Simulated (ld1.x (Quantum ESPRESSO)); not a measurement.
Building the PAW potential for Np (LDA (PZ), fully relativistic).

* Element: neptunium (Np)
* Generator: ld1.x (Quantum ESPRESSO) 7.5
* Type: PAW
* Functional: LDA (PZ)
* Relativity: fully relativistic
* Frozen core: [Xe] 4f14 5d10 6s2
* Valence charge: 13
* Reference configuration: 5f4 6p6 6d1 7s0 7p0 (charge +2)
* Partial waves: 7s (bound, empty): rcut 2.85, rcutus 3.10 bohr; 7s channel at -0.8 Ry: rcut 2.85, rcutus 3.10 bohr; 6p (bound): rcut 2.25, rcutus 2.70 bohr; 7p (bound, empty): rcut 2.25, rcutus 2.70 bohr; 6d (bound): rcut 2.30, rcutus 2.65 bohr; 6d channel at -0.6 Ry: rcut 2.30, rcutus 2.65 bohr; 5f (bound): rcut 1.30, rcutus 1.70 bohr; 5f channel at 3 Ry: rcut 1.30, rcutus 1.70 bohr
* Local potential: all-electron potential smoothed inside 2.95 bohr (lloc = -1)
* Core correction: Bessel-smoothed model core inside 1.35 bohr
* Augmentation charge: BESSEL, radius 1.05 bohr

Open shells are filled in proportion to 2j + 1 (rel_dist='average').

Poles of the logarithmic derivatives, all-electron (AE) and pseudo (PS). s: poles at -4.6, 0.4 (AE) and 0.4, 3.8 (PS) Ry. p1/2: poles at -3.2, 1.3 (AE) and -3.2, 1.1, 4.8 (PS) Ry. p3/2: poles at -2.5, 2.1 (AE) and -2.5, 1.2 (PS) Ry. d3/2: poles at -0.6, 4.0 (AE) and -0.6, 4.0 (PS) Ry. d5/2: poles at -0.5, 4.2 (AE) and -0.5, 4.1 (PS) Ry. f5/2: poles at -1.3, 2.0 (AE) and -1.3, 2.0 (PS) Ry. f7/2: poles at -1.2, 2.1 (AE) and -1.2, 2.1 (PS) Ry. Test radius 3.36 bohr.

- Configuration tests: test run stopped at test 1 of 7 (negative rho)

The ghost test of this file was not conclusive.

Run time: the calculation behind this needed 2.2 s of wall time on one thread (processor not recorded).
